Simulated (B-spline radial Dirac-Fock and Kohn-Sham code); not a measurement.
# Scattering functions of I⁺

System: iodine as I⁺, configuration [Kr] 4d10 5s2 5p4.

Input file task.json (cfg lists n, l and occupation; rrms is the nuclear radius in fm):

```json
{"items": [{
  "Z": 53,
  "q": 1,
  "cfg": [[1, 0, 2], [2, 0, 2], [2, 1, 6], [3, 0, 2], [3, 1, 6], [3, 2, 10], [4, 0, 2], [4, 1, 6], [4, 2, 10], [5, 0, 2], [5, 1, 4]],
  "A": 127,
  "rrms": 4.75,
  "do": ["scatter"],
  "s": [0.0, 0.07, 0.08, 0.1, 0.12, 0.15, 0.19, 0.23, 0.28, 0.35, 0.43, 0.53, 0.65, 0.8, 0.99, 1.22, 1.5, 1.85, 2.28, 2.81, 3.47, 4.28, 5.27],
  "pz": [0, 0.1, 0.15, 0.21, 0.31, 0.45, 0.66, 0.96, 1.4, 2.0, 3.0, 4.3, 6.3, 9.2, 13.0, 19.0, 28.0, 41.0, 60.0, 88.0, 130.0],
  "hv_scatter": [1000, 2000, 5000, 20000, 50000, 100000, 200000, 500000]
}]}
```

Launch: `python xray_run.py task.json out`

Calculated with a radial finite-basis atomic code, using Dirac-Fock densities. f₀ is the Fourier transform of the spherical electron density, S the Waller-Hartree incoherent function, and s = sin θ/λ.

```tsv
s (Å⁻¹)	f₀	S
0	52.000	0.000
0.07	50.282	1.849
0.08	49.799	2.327
0.1	48.714	3.348
0.12	47.512	4.406
0.15	45.593	5.978
0.19	43.011	7.962
0.23	40.558	9.782
0.28	37.763	11.817
0.35	34.303	14.272
0.43	30.828	16.723
0.53	27.074	19.514
0.65	23.453	22.607
0.8	20.191	26.089
0.99	17.416	29.707
1.22	14.885	32.923
1.5	12.125	35.790
1.85	9.211	38.576
2.28	6.873	41.226
2.81	5.444	43.645
3.47	4.514	45.788
4.28	3.572	47.579
5.27	2.588	48.951
```

f₀ starts at the number of electrons, 52, and has fallen to half at s ≈ 0.57 Å⁻¹. The sum of ⟨r²⟩ over the electrons is 50.86 bohr².
